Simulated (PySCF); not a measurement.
Gas-phase reaction: 3 InH3 + 4 CH3 + C5H6 (cyclopentadiene) ⇌ 3 In(CH3)3

Energies from PySCF, thermal terms from the rigid-rotor harmonic-oscillator model, ideal gas at 1 bar. † marks an energy on the PBE0/def2-TZVP geometry and frequencies; other levels use their own. MP2 freezes the core. Open shells (unrestricted): CH3 (multiplicity 2); the rest are closed-shell singlets. In: scalar-relativistic def2 core potential, no spin-orbit coupling. InH3: computed as isolated molecules; such fragments, hydroxides, amides, oligomers or adducts are transient or little studied in the gas. MP2 isn't extrapolated to the basis-set limit.

PBE/def2-TZVP† gives ΔH°(298 K) = -1062 kJ.

Q: What do MP2/def2-SVP†, PBE0/def2-TZVP, BLYP/def2-TZVP† give?

A: MP2/def2-SVP†: -1046 kJ; PBE0/def2-TZVP: -1051 kJ; BLYP/def2-TZVP†: -966 kJ. For scale, ΔH°(298 K) is -1062 kJ at this level, -1075 kJ at ωB97M-V/def2-TZVP†, and runs from -1239 to -681 kJ over the 15 levels computed.
